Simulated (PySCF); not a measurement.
Several orderings of computed values.

Species are written as SMILES; each is one conformer at its optimised geometry, gas phase, non-relativistic unless stated; the electronic structure was computed with PySCF and density fitting.

The conformers computed, where there is a choice (atom-mapped SMILES and torsion angles):
- `[CH:1]#[C:2]/[C:3]([CH:4]=[CH2:5])=[N:6]\[CH3:7]`: C2–C3–C4–C5 0°
- `[O:1]=[C:2]([SiH3:3])[CH2:4][CH2:5][F:6]`: O1–C2–C4–C5 117°, C2–C4–C5–F6 66°
- `[CH3:1][O:2][C@@:3]1([F:4])[CH2:5][SiH2:6]1`: C1–O2–C3–F4 -66°
- `[Cl:1][CH2:2][CH2:3][c:4]1[n:5][cH:6][s:7][n:8]1`: Cl1–C2–C3–C4 -63°, C2–C3–C4–N5 -53°
- `[H]/[N:7]=[CH:6]\[CH:5]=[C:4]=[C:3]=[CH:2][CH3:1]`: C4–C5–C6–N7 180°
- `[CH3:1][N:2]([CH3:3])[CH:4]=[S:5]`: C1–N2–C4–S5 180°
- `[CH2:1]=[CH:2]/[CH:3]=[CH:4]\[C:5]1=[N:6][CH2:7]1`: C1–C2–C3–C4 180°, C3–C4–C5–N6 0°
- `[CH3:1][S:2][CH2:3][C:4]#[C:5][CH2:6][F:7]`: C1–S2–C3–C4 65°

Task: Rank by HOMO–LUMO gap, highest first (PBE0/def2-SVPD at GFN2-xTB geometries).
A. `CO[C@@]1(F)C[SiH2]1`
B. `C(#C)/C(=N\C)C=C`
C. `C[C@@H]1CC(F)=CS1`
D. `ClCCc1ncsn1`
E. `O=C([SiH3])CCF`

Result: A (6.84 eV), D (6.55 eV), C (6.07 eV), B (5.69 eV), E (5.55 eV).

Task: Rank by lowest singlet excitation, lowest first (TDDFT PBE0/def2-SVPD at GFN2-xTB geometries).
A. `c1(CCCl)ncsn1`
B. `C#C/C(C=C)=N\C`
C. `CN(C)C=S`
D. `O=C([SiH3])CCF`
E. `[H]/N=C\C=C=C=CC`

Result: D (3.40 eV), C (3.51 eV), E (3.69 eV), B (4.02 eV), A (5.23 eV).

Task: Rank by dipole moment, highest first (PBE0/def2-SVPD at GFN2-xTB geometries).
A. `[H]/N=C\C=C=C=CC`
B. `C[C@@H]1CC(F)=CS1`
C. `C=C/C=C\C1=NC1`
D. `CSCC#CCF`
E. `C(N(C)C)=S`
F. `O=C([SiH3])CCF`

Result: E (5.06 D), A (3.68 D), C (2.70 D), F (2.22 D), B (1.74 D), D (0.44 D).

Task: Give the two extremes of that set in atomic units.

Result: `CSCC#CCF`: 0.17 au; `CN(C)C=S`: 1.99 au.

Task: Rank by lowest triplet excitation (Tamm–Dancoff), highest first (TDA PBE0/def2-SVPD at GFN2-xTB geometries).
A. `C[C@@H]1CC(F)=CS1`
B. `C=C/C=C\C1=NC1`
C. `s1nc(CCCl)nc1`
D. `C#C/C(C=C)=N\C`
E. `CO[C@@]1(F)C[SiH2]1`

Result: E (4.65 eV), C (4.04 eV), A (3.63 eV), D (3.10 eV), B (2.38 eV).

Task: Give the two extremes of that set in kJ/mol.

Result: `C=C/C=C\C1=NC1`: 230 kJ/mol; `CO[C@@]1(F)C[SiH2]1`: 449 kJ/mol.

Task: Rank by HOMO energy, highest first (PBE0/def2-SVPD at GFN2-xTB geometries).
A. `C(N(C)C)=S`
B. `C#C/C(C=C)=N\C`
C. `O=C([SiH3])CCF`
D. `ClCCC1=NSC=N1`
E. `CSCC#CCF`
F. `C1[C@@H](C)SC=C1F`

Result: F (-5.90 eV), A (-6.05 eV), E (-6.60 eV), C (-6.98 eV), B (-7.39 eV), D (-7.96 eV).

Task: Give the two extremes of that set in hartree.

Result: `ClCCc1ncsn1`: -0.293 Eh; `C[C@@H]1CC(F)=CS1`: -0.217 Eh.

Task: Rank by electronic spatial extent ⟨r²⟩ about the centre of nuclear charge, lowest first (PBE0/def2-SVPD at GFN2-xTB geometries).
A. `O=C([SiH3])CCF`
B. `C#C/C(C=C)=N\C`
C. `F[C@@]1(C[SiH2]1)OC`
D. `C=C/C=C\C1=NC1`
E. `[H]/N=C\C=C=C=CC`
F. `CN(C)C=S`
G. `CSCC#CCF`
H. `C1S[C@@H](CC=1F)C`

Result: F (619 bohr²), C (726 bohr²), A (780 bohr²), B (818 bohr²), H (880 bohr²), D (920 bohr²), E (1280 bohr²), G (1397 bohr²).

Run times: 9 timed runs behind this (TDDFT PBE0/def2-SVPD; inputs of 12 to 14 atoms) took 16 to 80 s of wall time each (median 35 s), on one thread of various Arm Neoverse and Intel Xeon processors (where recorded). Some hosts were shared, so the times are rough.
